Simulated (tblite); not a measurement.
Compound: C7H14Se.
Atom-mapped SMILES: `[CH2:1]=[CH:2][CH2:3][C@H:4]([SeH:5])[CH2:6][CH2:7][CH3:8]` (hydrogens: H9, H10 on C1; H11 on C2; H12, H13 on C3; H14 on C4; H15 on Se5; H16, H17 on C6; H18, H19 on C7; H20, H21, H22 on C8)

Computed with GFN2-xTB (tblite), gas phase: L-BFGS steps from a force-field or distance-geometry start until the largest atomic force falls under 0.01 eV/Å.

Step 31: E = -687.4396 eV
```
atom  x, y, z in Å  |  force x, y, z in eV/Å
C1      3.4813   -0.1787   -0.7479    0.038   0.004  -0.002
C2      2.3068    0.3721   -0.5125   -0.008   0.021  -0.005
C3      1.6788    0.4804    0.8400   -0.011   0.032   0.008
C4      0.3267   -0.2368    0.9313    0.024  -0.035  -0.006
Se5     0.6098   -2.2041    0.5951    0.022   0.057   0.025
C6     -0.7191    0.3574    0.0006    0.027   0.021  -0.028
C7     -2.0949   -0.2909    0.0950   -0.034   0.013  -0.027
C8     -3.1107    0.4956   -0.7208   -0.050   0.041   0.002
H9      4.0903   -0.5853    0.0412   -0.005  -0.040   0.042
H10     3.8894   -0.2377   -1.7415    0.024  -0.007  -0.029
H11     1.7329    0.7831   -1.3310   -0.009   0.024  -0.020
H12     2.3620    0.0772    1.5922   -0.025  -0.063  -0.009
H13     1.5156    1.5376    1.0744   -0.034   0.021   0.016
H14    -0.0320   -0.1950    1.9665    0.005   0.005  -0.026
H15    -0.3220   -2.3007   -0.5033    0.102  -0.026  -0.028
H16    -0.3775    0.2926   -1.0336    0.036  -0.042  -0.045
H17    -0.8166    1.4204    0.2389    0.043   0.018   0.080
H18    -2.4096   -0.3467    1.1385   -0.021  -0.022  -0.002
H19    -2.0335   -1.3074   -0.3002   -0.096  -0.069   0.064
H20    -2.7210    0.6789   -1.7202   -0.036   0.045   0.002
H21    -4.0503   -0.0408   -0.8207    0.000  -0.062   0.066
H22    -3.3167    1.4484   -0.2391    0.009   0.065  -0.078
```

Step 32: E = -687.4425 eV
```
atom  x, y, z in Å  |  force x, y, z in eV/Å
C1      3.4810   -0.1784   -0.7454    0.037  -0.001  -0.014
C2      2.3063    0.3734   -0.5140   -0.014   0.040   0.027
C3      1.6791    0.4786    0.8392   -0.032   0.045   0.019
C4      0.3247   -0.2326    0.9272    0.066  -0.151   0.021
Se5     0.6091   -2.2052    0.5990   -0.021   0.088  -0.010
C6     -0.7191    0.3586   -0.0049    0.059   0.025  -0.001
C7     -2.0935   -0.2895    0.0963   -0.061   0.033  -0.048
C8     -3.1124    0.4947   -0.7180   -0.064   0.054  -0.012
H9      4.0862   -0.5875    0.0458   -0.013  -0.035   0.028
H10     3.8909   -0.2371   -1.7377    0.039  -0.010  -0.040
H11     1.7336    0.7893   -1.3316    0.009   0.008  -0.007
H12     2.3611    0.0685    1.5904   -0.046  -0.038  -0.031
H13     1.5142    1.5345    1.0789   -0.001   0.027   0.013
H14    -0.0366   -0.1913    1.9614    0.006   0.013  -0.021
H15    -0.3131   -2.2989   -0.5107    0.127  -0.031   0.000
H16    -0.3787    0.2919   -1.0394    0.028  -0.038  -0.039
H17    -0.8092    1.4210    0.2373    0.005   0.038   0.050
H18    -2.4065   -0.3444    1.1401   -0.012  -0.016   0.004
H19    -2.0336   -1.3062   -0.2979   -0.090  -0.078   0.063
H20    -2.7273    0.6715   -1.7212   -0.044   0.042   0.021
H21    -4.0524   -0.0439   -0.8101    0.012  -0.032   0.068
H22    -3.3143    1.4525   -0.2416    0.009   0.018  -0.090
```

Task: Estimate the geometry and energy of step 33. (The exact step hangs on the optimiser's Hessian estimate; all steps are aligned on step 32, rigid shifts and turns removed.)

Result: E = -687.4462 eV, largest force 0.238 eV/Å
```
atom  x, y, z in Å  |  force x, y, z in eV/Å
C1      3.4807   -0.1779   -0.7423    0.022  -0.003  -0.024
C2      2.3056    0.3758   -0.5160   -0.003   0.055   0.053
C3      1.6788    0.4770    0.8382   -0.041   0.042   0.022
C4      0.3232   -0.2300    0.9221    0.084  -0.219   0.039
Se5     0.6089   -2.2050    0.6040   -0.056   0.092  -0.045
C6     -0.7183    0.3601   -0.0117    0.068   0.012   0.031
C7     -2.0926   -0.2873    0.0973   -0.068   0.046  -0.058
C8     -3.1153    0.4946   -0.7149   -0.060   0.049  -0.028
H9      4.0806   -0.5907    0.0524   -0.028  -0.021  -0.002
H10     3.8936   -0.2367   -1.7335    0.049  -0.013  -0.033
H11     1.7343    0.7973   -1.3330    0.038  -0.013   0.016
H12     2.3588    0.0569    1.5871   -0.062   0.001  -0.050
H13     1.5121    1.5312    1.0848    0.036   0.024   0.011
H14    -0.0421   -0.1864    1.9545    0.009   0.013  -0.007
H15    -0.2988   -2.2984   -0.5201    0.143  -0.032   0.022
H16    -0.3795    0.2906   -1.0471    0.012  -0.026  -0.013
H17    -0.7995    1.4220    0.2370   -0.035   0.037   0.001
H18    -2.4032   -0.3418    1.1423    0.003   0.002  -0.001
H19    -2.0359   -1.3059   -0.2935   -0.075  -0.060   0.057
H20    -2.7360    0.6637   -1.7222   -0.054   0.031   0.033
H21    -4.0545   -0.0483   -0.7960    0.018   0.014   0.065
H22    -3.3112    1.4586   -0.2464   -0.001  -0.031  -0.090
```

The energy changes by -0.0037 eV. The first-order estimate −F·Δx gives -0.0050 eV and the mean of the old and new forces, exact on a quadratic surface, -0.0037 eV. The step makes an angle of 70° with the force vector and moves no atom by more than 0.017 Å.

What follows is the cost of the whole relaxation. On Arm Neoverse N1, one thread, no GPU (shared host), this took 1.7 s of wall time.
